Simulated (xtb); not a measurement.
C$_{5}$H$_{5}$N, triplet, geometry from GFN2-xTB (a higher spin typed on purpose: for a closed-shell molecule this is an excited state), atoms displaced at random by about 0.1 Å a coordinate. Base run: GFN2-xTB (xtb 6.7.1).

The xtb input:
```
$ xtb mol.xyz --gfn 2 --uhf 2 --opt --json

# file mol.xyz
11

C     -0.45240093     1.30684472    -0.02815684
C     -1.17332833     0.11682140    -0.10111063
C     -0.98072336    -1.18255962    -0.18659653
N      0.40754280    -1.27810956    -0.04457921
C      1.29066175    -0.19064232     0.13687028
C      1.10961860     0.95733497     0.20447872
H     -0.74247590     2.34708079     0.16302396
H     -2.34945849     0.41619400    -0.13156440
H     -1.40379598    -1.96531285    -0.34347104
H      2.30242806    -0.51303406     0.44420534
H      1.74034649     1.91750714     0.42277546
```

The base run was repeated with changes; each row names its change, and settings that it needs were set with it.

```tsv
change	ΔE vs base (µEh)	optimiser steps
base	0.0	14
alpb = dmso	-7872	13
opt level = vtight	-16.1	28
opt level = sloppy	53.1	9
opt level = crude	120	8
opt level = loose	25.5	10
opt level = extreme	-16.1	30
opt level = tight	-0.7	15
opt level = lax	11.1	11
engine = lbfgs	1.8	-
```
